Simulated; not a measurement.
Program: an electronic-structure code.

Input:

```yaml
accuracy: low
crystal:
  lattice:
    - [5.048742, 0.0, 0.0]
    - [0.0, 5.048742, 0.0]
    - [0.0, 0.0, 15.1647]
  atoms:
    - { symbol: H, position: [0.4277868, 0.0, 0.0659426] }
    - { symbol: H, position: [0.0722132, 0.0, 0.0659426] }
    - { symbol: H, position: [0.9277868, 0.0, 0.0659426] }
    - { symbol: H, position: [0.5722132, 0.0, 0.0659426] }
    - { symbol: H, position: [0.4277868, 0.5, 0.0659426] }
    - { symbol: H, position: [0.0722132, 0.5, 0.0659426] }
    - { symbol: H, position: [0.9277868, 0.5, 0.0659426] }
    - { symbol: H, position: [0.5722132, 0.5, 0.0659426] }
    - { symbol: C, position: [0.25, 0.0, 0.1077964] }
    - { symbol: C, position: [0.75, 0.0, 0.1077964] }
    - { symbol: C, position: [0.25, 0.5, 0.1077964] }
    - { symbol: C, position: [0.75, 0.5, 0.1077964] }
    - { symbol: C, position: [0.25, 0.25, 0.1666502] }
    - { symbol: C, position: [0.75, 0.25, 0.1666502] }
    - { symbol: C, position: [0.25, 0.75, 0.1666502] }
    - { symbol: C, position: [0.75, 0.75, 0.1666502] }
    - { symbol: C, position: [-0.00169203, 0.25419517, 0.219756] }
    - { symbol: C, position: [0.51015989, 0.24338868, 0.22030502] }
    - { symbol: C, position: [-0.00919416, 0.74538879, 0.23276045] }
    - { symbol: C, position: [0.48685688, 0.74941063, 0.23336466] }
    - { symbol: C, position: [-0.00861056, 0.01246408, 0.28671584] }
    - { symbol: C, position: [0.49130063, 0.00613064, 0.28825835] }
    - { symbol: C, position: [-0.00738335, 0.49382276, 0.29055859] }
    - { symbol: C, position: [0.49815624, 0.47504284, 0.28639022] }
    - { symbol: C, position: [0.25063905, 0.11070797, 0.32778901] }
    - { symbol: C, position: [0.74877743, 0.10230479, 0.34110724] }
    - { symbol: C, position: [0.24900409, 0.3797703, 0.33484623] }
    - { symbol: C, position: [0.75838906, 0.38650355, 0.33523777] }
basis:
  ecutwfc: 420.0
kpoints:
  mp_grid: { grid: [2, 2, 1] }
hamiltonian:
  xc: pbe
  pseudopotentials: { kind: paw, paw: { folder: soft_1 } }
scf:
  occupations: { method: fermi_dirac, width: 0.02 }
  lower_state_search: "off"
  max_iter: 57
md:
  timestep: 0.5
  n_steps: 25
  ensemble: nvt_langevin
  initial_velocities: maxwell_boltzmann
  seed: 467426
  friction: 0.02
  constraints: [{ sites: [0, 1, 2, 3, 4, 5, 6, 7, 8, 9, 10, 11, 12, 13, 14, 15] }]
```

Command:

```bash
$ dft run input.yaml --threads 1 --pin off --max-ram 3072MiB --backend cpu --events-out ev --progress --plain --runs-dir out
```

Task: What does the program answer?

Result: The input was rejected before any iteration.

```
Error: invalid value for `md.temperature`: is required — the nvt_* ensembles, npt_langevin and the maxwell_boltzmann velocity draw need a target temperature in K
```

Timing: the PBE dynamics run behind this (28 atoms in its input) lasted 0.03 s of wall time on one thread of Arm Neoverse N1. The host was shared, so the time is rough. The program was a development build.
